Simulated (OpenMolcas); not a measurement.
## OpenMolcas run: W3+

Input:

```
&GATEWAY
Coord
1

W 0.0 0.0 0.0
Basis=ANO-RCC-VTZP
Group=XYZ
NoMove
AngMom=0.0 0.0 0.0
AMFI
&SEWARD
* reference wave functions (RASSCF and RASSI steps not shown): 9 electrons in 8 orbitals (RAS1 5p, at most 2 holes; RAS2 5d)
>>> COPY JOB001 $Project.JobIph
&CASPT2
Multistate=10 1 2 3 4 5 6 7 8 9 10
Frozen=14 16
IPEA=0.0
Imaginary=0.1
MaxIter=60
WThr=0.0 0.3 0.05
PrWF=0.5
NoMix
>>> COPY JOB002 $Project.JobIph
&CASPT2
Multistate=40 1 2 3 4 5 6 7 8 9 10 11 12 13 14 15 16 17 18 19 20 21 22
23 24 25 26 27 28 29 30 31 32 33 34 35 36 37 38 39 40
Frozen=14 16
IPEA=0.0
Imaginary=0.1
MaxIter=60
WThr=0.0 0.3 0.05
PrWF=0.5
NoMix
```

Launched by
```bash
OMP_NUM_THREADS=1 MOLCAS_MEM=1689 MOLCAS_PROJECT=a pymolcas a.inp > a.log  # once for each step of the input, in one work folder
```

Output, cut to the results:

```
--- CASPT2 ---
Orbital specifications:
      -----------------------

      Symmetry species                           1   2
                                                ag  au
      Frozen orbitals                           14  16
      Inactive orbitals                          1   0
      Active orbitals                            5   3
      Secondary orbitals                        31  34
      Deleted orbitals                           0   0
      Number of basis functions                 51  53
Type of calculation                        MS-CASPT2
      Fock operator                              state-specific
      IPEA shift                                 0.00
      Real shift                                 0.00
      Imaginary shift                            0.10
      The input orbitals will be transformed to quasi-canonical
Reference energy:      -16125.7103921673
      E2 (Non-variational):      -0.2140251573
      Shift correction:          -0.0000873324
      E2 (Variational):          -0.2141124898
      Total energy:          -16125.9245046571
      Residual norm:              0.0000002251
      Reference weight:           0.96438
      Contributions to the CASPT2 correlation energy
      Active & Virtual Only:         -0.1671953018
      One Inactive Excited:          -0.0420491094
      Two Inactive Excited:          -0.0047807461
Reference energy:      -16125.7103921673
      E2 (Non-variational):      -0.2139818158
      Shift correction:          -0.0000871015
      E2 (Variational):          -0.2140689173
      Total energy:          -16125.9244610847
      Residual norm:              0.0000002192
      Reference weight:           0.96440
      Contributions to the CASPT2 correlation energy
      Active & Virtual Only:         -0.1671551941
      One Inactive Excited:          -0.0420462066
      Two Inactive Excited:          -0.0047804151
::    CASPT2 Root  1     Total energy: -16125.92450466
::    CASPT2 Root  2     Total energy: -16125.92446108
::    CASPT2 Root  3     Total energy: -16125.92309416
::    CASPT2 Root  4     Total energy: -16125.92517926
::    CASPT2 Root  5     Total energy: -16125.92479230
::    CASPT2 Root  6     Total energy: -16125.92492943
::    CASPT2 Root  7     Total energy: -16125.92397311
::    CASPT2 Root  8     Total energy: -16125.88045893
::    CASPT2 Root  9     Total energy: -16125.88045893
::    CASPT2 Root 10     Total energy: -16125.88045893
::    MS-CASPT2 Root  1     Total energy: -16125.92601765
::    MS-CASPT2 Root  2     Total energy: -16125.92530525
::    MS-CASPT2 Root  3     Total energy: -16125.92505532
::    MS-CASPT2 Root  4     Total energy: -16125.92483957
::    MS-CASPT2 Root  5     Total energy: -16125.92355665
::    MS-CASPT2 Root  6     Total energy: -16125.92343053
::    MS-CASPT2 Root  7     Total energy: -16125.92280159
::    MS-CASPT2 Root  8     Total energy: -16125.88044942
::    MS-CASPT2 Root  9     Total energy: -16125.88044160
::    MS-CASPT2 Root 10     Total energy: -16125.88041323
--- CASPT2 ---
Orbital specifications:
      -----------------------

      Symmetry species                           1   2
                                                ag  au
      Frozen orbitals                           14  16
      Inactive orbitals                          1   0
      Active orbitals                            5   3
      Secondary orbitals                        31  34
      Deleted orbitals                           0   0
      Number of basis functions                 51  53
Type of calculation                        MS-CASPT2
      Fock operator                              state-specific
      IPEA shift                                 0.00
      Real shift                                 0.00
      Imaginary shift                            0.10
      The input orbitals will be transformed to quasi-canonical
Reference energy:      -16125.6532972509
      E2 (Non-variational):      -0.2264453414
      Shift correction:          -0.0007763686
      E2 (Variational):          -0.2272217100
      Total energy:          -16125.8805189609
      Residual norm:              0.0000001858
      Reference weight:           0.95115
      Contributions to the CASPT2 correlation energy
      Active & Virtual Only:         -0.1792625123
      One Inactive Excited:          -0.0423740788
      Two Inactive Excited:          -0.0048087503
Reference energy:      -16125.6532972509
      E2 (Non-variational):      -0.2265109761
      Shift correction:          -0.0009397533
      E2 (Variational):          -0.2274507293
      Total energy:          -16125.8807479802
      Residual norm:              0.0000001783
      Reference weight:           0.95048
      Contributions to the CASPT2 correlation energy
      Active & Virtual Only:         -0.1793322866
      One Inactive Excited:          -0.0423700303
      Two Inactive Excited:          -0.0048086591
::    CASPT2 Root  1     Total energy: -16125.88051896
::    CASPT2 Root  2     Total energy: -16125.88074798
::    CASPT2 Root  3     Total energy: -16125.88070465
::    CASPT2 Root  4     Total energy: -16125.88064309
::    CASPT2 Root  5     Total energy: -16125.88069479
::    CASPT2 Root  6     Total energy: -16125.88066779
::    CASPT2 Root  7     Total energy: -16125.88054353
::    CASPT2 Root  8     Total energy: -16125.88109607
::    CASPT2 Root  9     Total energy: -16125.88091922
::    CASPT2 Root 10     Total energy: -16125.88809477
::    CASPT2 Root 11     Total energy: -16125.88809477
::    CASPT2 Root 12     Total energy: -16125.88809477
::    CASPT2 Root 13     Total energy: -16125.86381860
::    CASPT2 Root 14     Total energy: -16125.86381385
::    CASPT2 Root 15     Total energy: -16125.86377435
::    CASPT2 Root 16     Total energy: -16125.86376596
::    CASPT2 Root 17     Total energy: -16125.86377572
::    CASPT2 Root 18     Total energy: -16125.85990353
::    CASPT2 Root 19     Total energy: -16125.85968579
...
```

Levels above the lowest, from the spin-orbit matrix with the single-state CASPT2 energies, averaged by term, on its diagonal:

```json
{"Configuration": "5d3", "Term": "4F", "J": "3/2", "E (cm-1)": "0.0", "Measured (cm-1)": "0.0", "g": "0.478", "Term weight %": "84", "Second": "13 2D(1)"}
{"Configuration": "5d3", "Term": "4F", "J": "5/2", "E (cm-1)": "3970", "Measured (cm-1)": "3537", "g": "1.036", "Term weight %": "96", "Second": "4 2D(1)"}
{"Configuration": "5d3", "Term": "4F", "J": "7/2", "E (cm-1)": "7380", "Measured (cm-1)": "6745", "g": "1.206", "Term weight %": "90", "Second": "9 2G"}
{"Configuration": "5d3", "Term": "2P", "J": "3/2", "E (cm-1)": "9590", "Measured (cm-1)": "", "g": "1.338", "Term weight %": "47", "Second": "34 4P"}
{"Configuration": "5d3", "Term": "4F", "J": "9/2", "E (cm-1)": "9940", "Measured (cm-1)": "9256", "g": "1.255", "Term weight %": "69", "Second": "26 2G"}
{"Configuration": "5d3", "Term": "2P", "J": "1/2", "E (cm-1)": "11260", "Measured (cm-1)": "18365 (doubtful)", "g": "1.517", "Term weight %": "58", "Second": "42 4P"}
{"Configuration": "5d3", "Term": "2G", "J": "7/2", "E (cm-1)": "16060", "Measured (cm-1)": "15261", "g": "0.929", "Term weight %": "88", "Second": "10 4F"}
{"Configuration": "5d3", "Term": "2H", "J": "9/2", "E (cm-1)": "17350", "Measured (cm-1)": "", "g": "1.061", "Term weight %": "52", "Second": "24 4F"}
{"Configuration": "5d3", "Term": "4P", "J": "5/2", "E (cm-1)": "18280", "Measured (cm-1)": "17190", "g": "1.552", "Term weight %": "89", "Second": "8 2D(1)"}
{"Configuration": "5d3", "Term": "4P", "J": "1/2", "E (cm-1)": "18630", "Measured (cm-1)": "11773 (doubtful)", "g": "1.820", "Term weight %": "58", "Second": "42 2P"}
{"Configuration": "5d3", "Term": "4P", "J": "3/2", "E (cm-1)": "19660", "Measured (cm-1)": "", "g": "1.308", "Term weight %": "53", "Second": "36 2D(1)"}
{"Configuration": "5d3", "Term": "2H", "J": "11/2", "E (cm-1)": "23790", "Measured (cm-1)": "22223", "g": "1.091", "Term weight %": "100", "Second": ""}
{"Configuration": "5d3", "Term": "2D(1)", "J": "5/2", "E (cm-1)": "24460", "Measured (cm-1)": "22766", "g": "1.224", "Term weight %": "85", "Second": "8 4P"}
{"Configuration": "5d3", "Term": "2G", "J": "9/2", "E (cm-1)": "25730", "Measured (cm-1)": "", "g": "1.039", "Term weight %": "51", "Second": "43 2H"}
{"Configuration": "5d3", "Term": "2P", "J": "3/2", "E (cm-1)": "25890", "Measured (cm-1)": "", "g": "1.140", "Term weight %": "44", "Second": "39 2D(1)"}
{"Configuration": "5d3", "Term": "2F", "J": "7/2", "E (cm-1)": "30520", "Measured (cm-1)": "28412", "g": "1.136", "Term weight %": "96", "Second": "3 2G"}
{"Configuration": "5d3", "Term": "2F", "J": "5/2", "E (cm-1)": "30520", "Measured (cm-1)": "27938", "g": "0.895", "Term weight %": "90", "Second": "8 2D(2)"}
{"Configuration": "5d3", "Term": "2D(2)", "J": "5/2", "E (cm-1)": "46610", "Measured (cm-1)": "43287", "g": "1.181", "Term weight %": "88", "Second": "8 2F"}
{"Configuration": "5d3", "Term": "2D(2)", "J": "3/2", "E (cm-1)": "46880", "Measured (cm-1)": "", "g": "0.803", "Term weight %": "98", "Second": ""}
```

Against the 12 measured excited levels shown (the list in J. Phys. B 45, 035001 (2012)) the mean absolute deviation is 2400 cm-1; the largest miss in energy is 5d3 2P 1/2 [58 %]: computed 11260, measured 18365 cm-1 (-38.7 %, a doubtful pair), and the largest in proportion 5d3 4P 1/2 [58 %] (+58.3 %, a doubtful pair). Without the 2 doubtful pairs the mean is 1500 cm-1.

Notes on single computed levels and their measured partners. Energies are in cm-1, and the miss is computed minus measured.

```json
{"Level": "5d3 2P 1/2", "Measured": "18365", "Computed": "11260", "Miss": "-7105", "Term weight %": "58", "Paired by": "name", "Pair": "doubtful"}
{"Level": "5d3 4P 1/2", "Measured": "11773", "Computed": "18630", "Miss": "+6857", "Term weight %": "58", "Paired by": "name", "Pair": "doubtful"}
```

"Name" means that the configuration has one term of that name, and list and calculation one level of it with that J. These measured values were read from a digital text, not a scan. As paired, the computed order differs from the listed one for 5d3 4P 1/2 and 5d3 2P 1/2; the levels of 5d3 4P. A doubtful pair need not show an error of the calculation. The reasons for doubt are:
- 5d3 2P 1/2, 5d3 4P 1/2: it and another level of its configuration and J come out in the other order than listed, so the real levels can be mixtures whose names are nominal.

CASPT2 does not keep the components of a term degenerate, so their means are used; among the terms shown or strongly mixed into the levels shown the widest spread is 460 cm-1 (5d3 4F). Over all roots computed the reference weight is 0.89 to 0.97; the roots of lowest weight are the least certain, and an intruder state may touch them. Active for correlation alone: 5p; no level in the range computed is led by a configuration that opens it, so any true level of that kind is missing. The CASPT2 spread within a term exceeds the gap to the next term for 5d3 2G and 5d3 4P, so the order of their levels is uncertain. Measured partners are found by configuration, term and J, whatever the size of the miss. A level has none where the measured list used here lacks it or the names do not pair, as when under 55 % of the level is one term. A level without a partner can miss by more than the paired ones, and the real levels can be mixed otherwise than the computed ones. Only configurations of the active space appear. The first state left out of the spin-orbit step lies near 670000 cm-1 above the lowest spin-free state of the reference (among the parities and spins computed), and the list stops at four fifths of that energy or lower.

The CASPT2 steps took 37 s on 1 thread of Intel(R) Xeon(R) 6975P-C (Granite Rapids) (shared host); the integral step is not counted.

The term weight is that of the spin-free term in the level, not the purity of its configuration. A share in square brackets marks a mixed level and gives the weight of the term that names it. A number in round brackets counts repeated terms of one configuration in the order of the reference energies.
